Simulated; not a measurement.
The numbers below are computed, except where a source is named.
Species: Fl I. Configuration: [Rn] 5f14 6d10 7s2 7p2 (a chosen configuration; the ground configuration is not known). Level of theory: Dirac Kohn-Sham, PW91, spin-unpolarised, spherical densities, finite nucleus; open shells are shared between the two j in proportion to 2j + 1; Fermi nuclear charge, rms radius 6.1 fm (estimated from 0.836 A^(1/3) + 0.57 fm) (a radial shooting solver on a logarithmic mesh with Libxc functionals).

Spin-orbit splittings of the eigenvalues, e(l+1/2) - e(l-1/2), with zeta = 2 splitting/(2l+1) and mean radii in bohr:

\begin{tabular}{lrrrrr}
shell & occ. & splitting (eV) & zeta (eV) & <r> j=l-1/2 & <r> j=l+1/2 \\ \hline
2p & 6 & 12020 & 8010 & 0.02992 & 0.04369 \\
3p & 6 & 2914 & 1942 & 0.09523 & 0.1198 \\
3d & 10 & 485.9 & 194.4 & 0.1020 & 0.1085 \\
4p & 6 & 834.8 & 556.6 & 0.2170 & 0.2615 \\
4d & 10 & 132.1 & 52.83 & 0.2527 & 0.2643 \\
4f & 14 & 39.08 & 11.17 & 0.2434 & 0.2488 \\
5p & 6 & 242.0 & 161.4 & 0.4436 & 0.5302 \\
5d & 10 & 33.82 & 13.53 & 0.5583 & 0.5836 \\
5f & 14 & 7.373 & 2.107 & 0.6666 & 0.6824 \\
6p & 6 & 52.56 & 35.04 & 0.9399 & 1.167 \\
6d & 10 & 4.318 & 1.727 & 1.487 & 1.602 \\
7p & 2 & 4.130 & 2.753 & 2.698 & 3.994 \\
\end{tabular}

Time and hardware: the run behind this took 0.18 s (wall time) on one thread (processor not recorded).
